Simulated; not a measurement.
Input (B2PLYP/def2-TZVPD):

Input:
```yaml
crystal:
  periodic: [false, false, false]
  atoms:
    - {symbol: Zr, position_ang: [-0.18544821, 0.12855980, -0.19408017]}
    - {symbol: O, position_ang: [1.56263140, -0.09477859, -0.41481558]}
    - {symbol: O, position_ang: [-0.63539036, -0.54802043, 1.38521642]}
basis:
  gaussian:
    orbitals: def2-TZVPD
hamiltonian:
  xc: {name: B2PLYP}
magnetization: {spin_polarized: false}
correlation: {electrons: outside_noble_gas}
```

Output:

```
Functional definition: B2PLYP
integrals: 0.08 GiB planned
856 factors; integrals over basis functions are off by at most 8.0e-4 eV
mean field: 0.40 GiB planned
mean field evaluation 1: about -5345.5250 eV, gradient 1.0e2 eV
mean field evaluation 2: about -5345.5268 eV, gradient 1.0e2 eV
mean field evaluation 4: about -5364.0961 eV, gradient 1.9e1 eV
mean field evaluation 8: about -5364.9578 eV, gradient 3.0e-1 eV
mean field evaluation 16: about -5364.9584 eV, gradient 1.8e-4 eV
mean field evaluation 32: about -5328.8486 eV, gradient 4.0e1 eV
mean field -5364.95843028 eV, -197.1585858135 hartree, gradient 7.0e-6 eV, S^2 0.000000; 0 other end points of the search recorded, 0 dependent functions left out
6 core orbitals not correlated
reference -5364.95857020 eV, -197.1585909555 hartree; 8, 8 occupied and 106, 106 virtual orbitals, 856 factors
second order -22.53646902 eV of doubles, -0.00000000 eV of singles
Total energy: -5371.04341684 eV, -197.3822049449 hartree
```
